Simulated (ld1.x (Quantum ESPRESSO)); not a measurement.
Building the RRKJ potential for Ce (Z = 58) (LDA (PZ), non-relativistic).

cerium, norm-conserving RRKJ (Kleinman–Bylander form), made with ld1.x (Quantum ESPRESSO) 7.5 (LDA (PZ), non-relativistic). Core [Kr] 4d10 4f1, reference 5s2 5p6 5d1 6s0 6p0 (charge +2). Waves: 5s (bound): rc 1.55 bohr; 5p (bound): rc 1.75 bohr; 5d (bound): rc 3.30 bohr. Local part: all-electron potential smoothed inside 3.10 bohr (lloc = -1). Core correction: none.

All-electron outer shells of the reference configuration (LDA (PZ), non-relativistic, ld1.x):

```json
{"shell": "5s", "level (eV)": "-49.77", "outermost node (bohr)": "0.79", "outermost maximum (bohr)": "1.44"}
{"shell": "5p", "level (eV)": "-35.56", "outermost node (bohr)": "0.82", "outermost maximum (bohr)": "1.57"}
{"shell": "4f", "level (eV)": "-21.75", "outermost node (bohr)": "–", "outermost maximum (bohr)": "0.69"}
{"shell": "5d", "level (eV)": "-15.48", "outermost node (bohr)": "0.91", "outermost maximum (bohr)": "2.07"}
{"shell": "6s", "level (eV)": "-13.23", "outermost node (bohr)": "1.87", "outermost maximum (bohr)": "3.45"}
{"shell": "6p", "level (eV)": "-9.93", "outermost node (bohr)": "2.11", "outermost maximum (bohr)": "4.01"}
```

(1) Is a potential produced?

Answers

(1) No. ld1.x (Quantum ESPRESSO) 7.5 stopped with "compute_chi: n is too large": the Bessel-function wave could not be built (negative determinant in compute_phi), and the routine for χ then failed on it.

Timing: the calculation behind this lasted 0.1 s of wall time on one thread (processor not recorded).
